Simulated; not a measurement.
The same atomization along the group F, Cl, Br.

Calculated with an electronic-structure code (gas phase, PBE0-D4/def2-TZVP geometries, no zero-point term in ΔE). CCSD(T)/CBS adds triple-zeta CCSD(T) − MP2 to the extrapolated MP2 energy (def2 sets, frozen cores). This one scheme is used for every species, atoms too. Functionals use def2-TZVPP. No spin–orbit coupling; open shells (•) take unrestricted orbitals. Spin–orbit coupling would lower the free atoms: a little for C, Cl, F; clearly for Br. For Br outer-core shells are correlated without core-valence functions, so the limit isn't a true one: a few kJ/mol of doubt a bond, and 10 to 20 or more in all where bonds break to atoms. Scalar relativity is left out up to krypton. One conformer a species, not always the lowest.

```tsv
reaction	r2SCAN-D4 (eV)	ωB97X-V (eV)	CCSD/CBS(def2) (eV)	CCSD(T)/CBS(def2) (eV)
`N=C(N)F` → C• + F• + 3 H• + 2 N•	27.90	28.07	27.15	27.77
`N=C(N)Cl` → C• + Cl• + 3 H• + 2 N•	26.43	26.53	25.61	26.26
`N=C(N)Br` → C• + Br• + 3 H• + 2 N•	25.67	25.75	24.93	25.58
```

Largest T1 diagnostic: 0.013, for `N=C(N)F`.

For atomizations the MP2-based limit and the directly extrapolated one differ by several kJ/mol either way, and by 10 to 25 for some Ge, Se and Sn compounds, so smaller differences from it don't rank the levels.

Wall-clock times of runs on species here (7 atoms): PBE0-D4/def2-TZVPP single point (3 runs), 1.7 to 1.9 s each; PBE0-D4/def2-TZVP vibrational analysis (3 runs), 52 to 57 s each. They ran on 2 to 4 threads of Arm Neoverse V1 or Intel Xeon Platinum 8581C (where recorded). Some hosts were shared with other jobs. The program was a development build.
